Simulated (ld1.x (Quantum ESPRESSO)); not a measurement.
## LDA (PZ) PAW dataset for lead (Pb), non-relativistic all-electron reference.

The input file (ld1.x (Quantum ESPRESSO) 7.5):

```
&input
   title='Pb', zed=82., rel=0, dft='PZ', iswitch=3,
   config='[Xe] 4f14 5d10 6s1 6p3',
   nld=3, rlderiv=2.15, eminld=-8.0, emaxld=5.0, deld=0.04
 /
 &inputp
   pseudotype=3, lpaw=.true., tm=.true., lloc=-2, rcloc=1.75,
   nlcc=.false.,
   which_augfun='BESSEL', rmatch_augfun=1.15,
   file_pseudopw='Pb.UPF', file_wfcaegen='ae.wfc', file_wfcncgen='nc.wfc', file_beta='beta', file_chi='chi', file_wfcusgen='us.wfc'
 /
6
6S  1  0   1.00   0.00  1.65  1.95  0.0
6S  1  0   0.00  -0.45  1.65  1.95  0.0
5P  2  1   6.00   0.00  1.30  1.60  0.0
6P  3  1   3.00   0.00  1.30  1.60  0.0
5D  3  2  10.00   0.00  1.20  1.55  0.0
5D  3  2   0.00  -1.30  1.20  1.55  0.0
 &test
   configts(1)='5p6 5d10 6s1 6p3'
 /
```

Command:

```bash
ld1.x < Pb.in > Pb.out
```

The program printed (shortened: banner, matrices, multipoles, cross overlaps and the repeated all-electron block are left out):

```
[... start of the log left out ...]
     s(5D/5D) =  1.000000  <r> =   1.2770  <r2> =    1.8918  r(max) =   1.0574
     s(6S/6S) =  1.000000  <r> =   2.5760  <r2> =    7.5246  r(max) =   2.2106
     s(6P/6P) =  1.000000  <r> =   3.2969  <r2> =   12.5506  r(max) =   2.6665

     ------------------------ End of All-electron run ------------------------

     --------------------- Generating PAW atomic setup --------------------

      Generating local potential from pseudized AE potential:
      Matching radius rcloc =   1.7500
      Enforcing V''(0)=0 (lloc=-2)

      Local pseudo, rcloc= 1.765 Estimated cut-off energy=    10.35 Ry

      Computing core charge for PAW:

       r > 0.72 : true rho core
       r < 0.72 : rho core = a sin(br)/r    a=  53.44  b=   3.70

      Integrated core pseudo-charge :  14.70
      Wfc-us  6S rcutus= 1.951  Estimated cut-off energy=    10.97 Ry
      Wfc-us  6S rcutus= 1.951  Estimated cut-off energy=    11.31 Ry
      Wfc-us  5P rcutus= 1.597  Estimated cut-off energy=    33.85 Ry
      Wfc-us  6P rcutus= 1.597  Estimated cut-off energy=    62.35 Ry
      Wfc-us  5D rcutus= 1.558  Estimated cut-off energy=    48.34 Ry
      Wfc-us  5D rcutus= 1.558  Estimated cut-off energy=    50.90 Ry

     Required augmentation: BESSEL   radius:    1.150000
     Suggested rho cutoff for augmentation:  74.55 Ry

 %%%%%%%%%%%%%%%%%%%%%%%%%%%%%%%%%%%%%%%%%%%%%%%%%%%%%%%%%%%%%%%%%%%%%%%%%%%%%%
     Error in routine new_paw_hamiltonian (1):
     negative rho
 %%%%%%%%%%%%%%%%%%%%%%%%%%%%%%%%%%%%%%%%%%%%%%%%%%%%%%%%%%%%%%%%%%%%%%%%%%%%%%

     stopping ...
```

The run stopped because the spherical valence density built from the smooth waves and the augmentation charge turned negative at some radius.

The run took about 0.13 s on one core of a shared server CPU.
